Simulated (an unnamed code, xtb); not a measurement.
Species: TiN, net charge 0, doublet state. The spin state was set by rule; other spins were not relaxed. SMILES: [N]#[Ti]

Atoms: Ti1, N2. Bonds: Ti1-N2.

Optimised bond lengths (Å) and angles (degrees) at several levels: GFN-FF with xtb; GFN1-xTB with xtb; HF/def2-TZVP with the unnamed code; SVWN5/def2-TZVP with the unnamed code; PBE/def2-TZVP with the unnamed code; B3LYP-D3(BJ)/def2-TZVP with the unnamed code; PBE0/def2-TZVP with the unnamed code.

The HF and DFT runs are unrestricted. The HF solution is heavily spin-contaminated (⟨S²⟩ = 2.71, against 0.75 for a pure doublet), so its long bond belongs to a broken-symmetry state, not a clean doublet. The four DFT solutions have ⟨S²⟩ of 0.75 to 0.76.

```json
[
 {"coordinate": "Ti1-N2", "GFN-FF": "1.722", "GFN1-xTB": "1.671", "HF/def2-TZVP": "2.062", "SVWN5/def2-TZVP": "1.557", "PBE/def2-TZVP": "1.576", "B3LYP-D3(BJ)/def2-TZVP": "1.557", "PBE0/def2-TZVP": "1.543"}
]
```
